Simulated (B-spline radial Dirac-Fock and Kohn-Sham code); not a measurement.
Energy-loss ionisation edge M2 of Pt

System: atomic platinum, [Xe] 4f14 5d9 6s1. These are calculated numbers from an atomic code on a B-spline grid; the model is the first Born approximation with generalised oscillator strengths from a Dirac-Hartree-Slater potential (longitudinal and transverse terms; continuum final states only, so no white lines or fine structure). The edge is taken at 3027.0 eV (tabulated value).

Edge shape dσ/dE in barn per eV:

```
E − edge (eV)  60 kV, 5 mrad  80 kV, 10 mrad  200 kV, 100 mrad
            1        0.00282          0.0143             0.152
            3        0.00321          0.0164             0.167
            6        0.00361          0.0184             0.183
           10        0.00397          0.0203             0.199
           15        0.00429          0.0219             0.220
           20        0.00451          0.0230             0.244
           30        0.00474          0.0240             0.285
           40        0.00476          0.0241             0.304
           50        0.00470          0.0238             0.312
           65        0.00461          0.0233             0.318
           80        0.00454          0.0229             0.319
          100        0.00444          0.0224             0.316
          125        0.00430          0.0218             0.311
          150        0.00415          0.0210             0.305
          200        0.00388          0.0197             0.293
          250        0.00363          0.0185             0.281
          300        0.00340          0.0174             0.270
```

For the first setting the maximum lies 40 eV above the edge. The intensity 300 eV above the edge is 71 % of the maximum.
